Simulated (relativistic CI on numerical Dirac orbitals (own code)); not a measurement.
Inner-shell lines of Mc⁹³⁺

Computed by Dirac-Coulomb-Breit CI, orbitals from a KLI potential per configuration, model QED (radiative potential, 1s self-energy scaled to tabulated hydrogen-like ionisation energies up to Z = 110 and extrapolated), unscaled Slater integrals (own radial code, finite nucleus).

Configurations in the expansion (outside the closed core 2s2 2p6 3s2 3p6): 1s2 3d4, 1s 3d4 4p. Levels of other configurations are missing.

The table holds the strongest lines. The upper levels have an inner-shell vacancy. Auger decay, open to those above the ionisation limit, is not computed, and radiative decays to configurations outside the model are missing too. Absolute energies can be off by a few tenths of a per cent, so close lines can change order. LS names give the leading component, which can be well under half, for lower levels too. Brackets number the levels in order of energy.

| λ (Å) | Upper | Lower | A (s⁻¹) | gA (s⁻¹) |
| --- | --- | --- | --- | --- |
| 0.0606794 | 1s 3d4 4p 3I°_7 [56] | 1s2 3d4 1I_6 [11] | 3.80e+15 | 5.69e+16 |
| 0.0606788 | 1s 3d4 4p 3H°_6 [57] | 1s2 3d4 3H_5 [9] | 3.33e+15 | 4.33e+16 |
| 0.0606719 | 1s 3d4 4p 3I°_7 [109] | 1s2 3d4 3H_6 [22] | 3.80e+15 | 5.70e+16 |
| 0.0602953 | 1s 3d4 4p 3D°_2 [157] | 1s2 3d4 5D_1 [2] | 9.57e+15 | 4.79e+16 |
| 0.0602942 | 1s 3d4 4p 3G°_5 [166] | 1s2 3d4 1G_4 [3] | 4.79e+15 | 5.27e+16 |
| 0.0602939 | 1s 3d4 4p 3F°_3 [179] | 1s2 3d4 3F_3 [5] | 8.00e+15 | 5.60e+16 |
| 0.0602937 | 1s 3d4 4p 3F°_3 [176] | 1s2 3d4 1D_2 [4] | 7.38e+15 | 5.16e+16 |
| 0.0602932 | 1s 3d4 4p 3G°_4 [180] | 1s2 3d4 3F_3 [5] | 8.28e+15 | 7.45e+16 |
| 0.0602927 | 1s 3d4 4p 3G°_5 [170] | 1s2 3d4 1G_4 [3] | 4.19e+15 | 4.61e+16 |
| 0.0602893 | 1s 3d4 4p 3D°_3 [206] | 1s2 3d4 5D_2 [6] | 6.10e+15 | 4.27e+16 |
| 0.0602884 | 1s 3d4 4p 5F°_4 [224] | 1s2 3d4 5D_3 [10] | 8.58e+15 | 7.72e+16 |
| 0.0602879 | 1s 3d4 4p 3F°_4 [277] | 1s2 3d4 3F_4 [17] | 8.08e+15 | 7.27e+16 |
| 0.0602873 | 1s 3d4 4p 1F°_3 [287] | 1s2 3d4 1D_2 [18] | 9.03e+15 | 6.32e+16 |
| 0.0602873 | 1s 3d4 4p 3G°_5 [278] | 1s2 3d4 3F_4 [17] | 8.97e+15 | 9.86e+16 |
| 0.0602869 | 1s 3d4 4p 3D°_3 [279] | 1s2 3d4 3F_4 [17] | 7.70e+15 | 5.39e+16 |
| 0.0602868 | 1s 3d4 4p 3G°_3 [275] | 1s2 3d4 3F_2 [16] | 8.04e+15 | 5.63e+16 |
| 0.0602867 | 1s 3d4 4p 3H°_5 [257] | 1s2 3d4 3G_4 [13] | 8.53e+15 | 9.39e+16 |
| 0.0602867 | 1s 3d4 4p 3H°_6 [230] | 1s2 3d4 3H_5 [9] | 6.37e+15 | 8.29e+16 |
| 0.0602866 | 1s 3d4 4p 1I°_6 [235] | 1s2 3d4 1I_6 [11] | 5.76e+15 | 7.49e+16 |
| 0.0602865 | 1s 3d4 4p 3G°_3 [263] | 1s2 3d4 3F_2 [15] | 6.28e+15 | 4.40e+16 |
| 0.0602862 | 1s 3d4 4p 1K°_7 [237] | 1s2 3d4 1I_6 [11] | 8.35e+15 | 1.25e+17 |
| 0.0602837 | 1s 3d4 4p 3F°_4 [311] | 1s2 3d4 3G_5 [23] | 4.87e+15 | 4.38e+16 |
| 0.0602829 | 1s 3d4 4p 5F°_4 [307] | 1s2 3d4 5D_3 [21] | 8.15e+15 | 7.34e+16 |
| 0.0602824 | 1s 3d4 4p 5F°_5 [304] | 1s2 3d4 5D_4 [20] | 7.47e+15 | 8.21e+16 |
| 0.0602822 | 1s 3d4 4p 3H°_6 [315] | 1s2 3d4 3H_6 [22] | 3.90e+15 | 5.07e+16 |
| 0.060281 | 1s 3d4 4p 1F°_3 [372] | 1s2 3d4 1D_2 [31] | 7.79e+15 | 5.45e+16 |
| 0.0602809 | 1s 3d4 4p 3F°_4 [342] | 1s2 3d4 3D_3 [26] | 7.85e+15 | 7.07e+16 |
| 0.0602805 | 1s 3d4 4p 3H°_6 [324] | 1s2 3d4 3G_5 [23] | 5.58e+15 | 7.26e+16 |
| 0.0602802 | 1s 3d4 4p 3I°_7 [321] | 1s2 3d4 3H_6 [22] | 8.53e+15 | 1.28e+17 |
| 0.0602801 | 1s 3d4 4p 1H°_5 [366] | 1s2 3d4 1G_4 [28] | 8.67e+15 | 9.54e+16 |
| 0.0602789 | 1s 3d4 4p 3G°_4 [374] | 1s2 3d4 3F_3 [29] | 6.05e+15 | 5.44e+16 |
| 0.0602761 | 1s 3d4 4p 3G°_5 [381] | 1s2 3d4 3F_4 [32] | 9.77e+15 | 1.07e+17 |
| 0.0602757 | 1s 3d4 4p 3P°_2 [390] | 1s2 3d4 3P_2 [33] | 8.86e+15 | 4.43e+16 |
| 0.0602747 | 1s 3d4 4p 3D°_3 [391] | 1s2 3d4 3P_2 [33] | 8.43e+15 | 5.90e+16 |
| 0.0602746 | 1s 3d4 4p 3F°_4 [384] | 1s2 3d4 3F_4 [32] | 7.31e+15 | 6.58e+16 |

The calculation behind this took 0.95 s on one thread (processor not recorded).
